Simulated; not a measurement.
Values are calculated unless marked as measured or tabulated.
Fractional charge and spin in the 6s shell of radon: the spin-up occupation runs from 0 to 1 and the spin-down occupation from 0 to 1; the fullest corner is Rn+, [Xe] 4f14 5d10 6p(up 2.5, down 2.5) 6s(up 1, down 1). Level of theory: scalar-relativistic Kohn-Sham, r2SCAN, spin-polarised, spherical densities, finite nucleus; meta-GGA in the generalised Kohn-Sham scheme; Fermi nuclear charge, rms radius of each element as measured or else 0.836 A^(1/3) + 0.57 fm (a radial shooting solver on a logarithmic mesh with Libxc functionals). Energy (eV) minus the two flat planes that join the four corners (they meet along the diagonal where the two added fractions sum to one electron); zero is where a piecewise linear energy would lie.

down \ up       0    0.25     0.5    0.75       1
0           0.000  -0.983  -1.309  -0.981   0.000
0.25       -0.983  -1.204  -0.777   0.296  -0.923
0.5        -1.309  -0.777   0.396  -0.731  -1.226
0.75       -0.981   0.296  -0.731  -1.133  -0.917
1           0.000  -0.923  -1.226  -0.917   0.000

Corners above the fullest one (they belong to Rn2+ and the next ion): (up 1, down 0) 36.306 eV, (up 0, down 1) 36.306 eV, (up 0, down 0) 84.347 eV. With half an added electron in each spin the energy lies 0.396 eV from the planes, and with half an added electron in spin up alone -1.309 eV. The planes are only a guide here: the flat-plane condition holds for ground states with one frontier orbital, while this shell lies below other occupied shells, so the corners above the fullest one are inner-hole states and not the ground states of those ions.

Time and hardware: 15 timed runs behind this took 0.32 to 0.37 s of wall time each (median 0.36 s), on one thread of Arm Neoverse N1. The hosts were shared, so the times are rough.
